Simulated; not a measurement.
`[Cl][Zn][Br]` + CH₃SH → `C[S][Zn][Cl]` + HBr at 700 K and 1 bar (ligand exchange at a Zn–Br bond).

Program: an electronic-structure code. Geometries: PBE0-D4/def2-TZVP. ΔE: electronic, gas phase. CBS: MP2 limit from def2 TZ/QZ plus the TZ coupled-cluster correction, frozen cores. This one scheme is used for every species. For Br outer-core shells are correlated without core-valence functions, which leaves a few kJ/mol of doubt a bond. Scalar relativity is left out up to krypton. Each species was taken in one conformer, which may not be the lowest.

```json
{"species": "`[Cl][Zn][Br]`", "CCSD(T)/CBS energy (Eh)": "-4811.59312", "H − E (kJ/mol)": "44.3", "S (J/(mol·K))": "345.5"}
{"species": "CH₃SH", "CCSD(T)/CBS energy (Eh)": "-438.22835", "H − E (kJ/mol)": "160.2", "S (J/(mol·K))": "309.0"}
{"species": "`C[S][Zn][Cl]`", "CCSD(T)/CBS energy (Eh)": "-2675.87800", "H − E (kJ/mol)": "166.1", "S (J/(mol·K))": "435.0"}
{"species": "HBr", "CCSD(T)/CBS energy (Eh)": "-2573.91920", "H − E (kJ/mol)": "36.5", "S (J/(mol·K))": "223.7"}
```

H − E and S are ideal-gas, rigid-rotor, harmonic terms from PBE0-D4/def2-TZVP, for one conformer and one mirror image of each species. 1 Eh = 2625.50 kJ/mol, R = 8.31446 J/(mol·K).

Task: By hand: ΔE, ΔH, ΔS and ΔG.

Result: ΔE = (-2675.87800) + (-2573.91920) − (-4811.59312) − (-438.22835) = 0.02427 Eh = 63.7 kJ/mol. Δ(H − E) = 166.1 + 36.5 − 44.3 − 160.2 = -1.9, so ΔH = 61.8 kJ/mol. ΔS = 435.0 + 223.7 − 345.5 − 309.0 = 4.2 J/(mol·K). ΔG = 61.8 − 700 × (4.2)/1000 = 58.9 kJ/mol.

Task: By hand: the equilibrium constant, and the temperature at which ΔG would vanish if ΔH and ΔS stayed fixed.

Result: log₁₀ K = −ΔG/(RT ln 10) = -4.4. ΔG = 0 at ΔH/ΔS = 14714 K, far beyond where these terms or the molecules hold.

The number of gas molecules stays the same, so ΔS is small and ΔH decides. A doubt of 5 kJ/mol in ΔE shifts log₁₀ K by 0.4 here. Other conformers and mirror images would add mixing entropy, several J/(mol·K) or more a flexible species. These are equilibria of isolated gas molecules and say nothing of rates. Largest T1 diagnostic: 0.013 (customary marks: 0.02 for closed shells, 0.045 for open ones).

Wall-clock times of runs on species here (2 to 7 atoms): PBE0-D4/def2-TZVP relaxation (4 runs), 2.5 to 20 s each; PBE0-D4/def2-TZVP vibrational analysis (4 runs), 3.5 to 54 s each. They ran on 2 to 4 threads of various AMD EPYC, Arm Neoverse and Intel Xeon processors. The hosts were shared, and the program was a development build.
